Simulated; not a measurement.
Starting geometry of a relaxation: C2H5FSi2 (intended: SMILES FC1=C([SiH3])[SiH2]1), force-field geometry of the drawing.

```xyz
10

F     -1.7470    -2.1283    -0.7806
C     -1.2550    -0.9419    -0.3416
C     -0.0877    -0.1272    -0.0468
Si     1.7476     0.0081    -0.0110
Si    -1.6036     0.6411     0.2523
H      2.1281     1.3396     0.4831
H      2.2772    -0.1834    -1.3691
H      2.2953    -1.0238     0.8817
H     -1.8675     0.7492     1.6946
H     -1.8873     1.6666    -0.7624
```
Charge 0, spin multiplicity 1.

What does the optimisation end at, by B3LYP (VWN5)/def2-TZVP, restricted?

After 9 energy evaluations the energy has fallen by 24.7 kcal/mol and the intended bonds are there. The end point (Cs): first-order saddle, 65i cm⁻¹. The lowest imaginary mode moves mainly H8, H7, H6. The symmetry of the start probably held the run here.
Displaced along the imaginary mode, the structure relaxes by a further 0.46 kcal/mol and now the bonds are those of the previous point (now against before: another conformation, C–C–Si–H torsions 0/103/105/121° against 60/103/105°). The end point (Cs): minimum.

Final geometry:
```xyz
10

F     -1.2584    -2.2396    -0.1189
C     -1.1211    -0.9162    -0.0266
C     -0.0718    -0.1050    -0.0078
Si     1.7787    -0.0982    -0.0799
Si    -1.7087     0.7691     0.1207
H      2.3063     0.5299     1.1541
H      2.2120     0.7102    -1.2436
H      2.3239    -1.4697    -0.2044
H     -2.1830     1.3255     1.4052
H     -2.2780     1.5049    -1.0279
```

Bonds are judged by distance (1.2 times the sum of covalent radii, 1.32 for bridging hydrogen, 1.5 where pieces are held stiffly; atoms across a flat four-ring of two O, N, S or halogen bridges, and doubly bridged s-block atoms, are not joined).
